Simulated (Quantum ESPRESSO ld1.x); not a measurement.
Values are calculated unless marked as measured or tabulated.
Problem. At4+, configuration [Hg] 6p1. Level of theory: Dirac Kohn-Sham, LDA (Slater exchange, VWN5 correlation), spin-unpolarised, spherical densities, point nucleus; open shells fill j = l - 1/2 first (ld1.x of Quantum ESPRESSO 7.5). Some entries of the table are withheld. Estimate them.

| orbital | occ. | eigenvalue (eV) | <r> (bohr) |
|---|---|---|---|
| 1s1/2 | 2 | -95727.4 | 0.01529 |
| 2s1/2 | 2 | -17373.6 | 0.06359 |
| 2p1/2 | 2 | -16711.2 | 0.05197 |
| 2p3/2 | 4 | -14113.1 | 0.06127 |
| 3s1/2 | 2 | -4269.67 | 0.1654 |
| 3p1/2 | 2 | (1) | 0.1560 |
| 3p3/2 | 4 | (2) | 0.1729 |
| 3d3/2 | 4 | -2894.79 | 0.1498 |
| 3d5/2 | 6 | -2771.60 | 0.1549 |
| 4s1/2 | 2 | -1036.79 | 0.3633 |
| 4p1/2 | 2 | -905.247 | 0.3633 |
| 4p3/2 | 4 | -758.729 | 0.3986 |
| 4d3/2 | 4 | -545.392 | 0.4002 |
| 4d5/2 | 6 | -518.073 | 0.4112 |
| 4f5/2 | 6 | -239.739 | 0.4149 |
| 4f7/2 | 8 | -233.237 | 0.4208 |
| 5s1/2 | 2 | -227.815 | 0.7881 |
| 5p1/2 | 2 | -180.642 | 0.8330 |
| 5p3/2 | 4 | -150.463 | 0.9187 |
| 5d3/2 | 4 | -83.2674 | 1.091 |
| 5d5/2 | 6 | -79.2510 | 1.126 |
| 6s1/2 | 2 | -57.9075 | 1.812 |
| 6p1/2 | 1 | -45.6206 | 2.033 |
| 6p3/2 | 0 | -40.9036 | 2.223 |

Solution. 
(1) 3p1/2 eigenvalue (eV): -3969.55
(2) 3p3/2 eigenvalue (eV): -3383.95

Time and hardware: the run behind this needed 1.6 s (wall time) on one thread (processor not recorded).
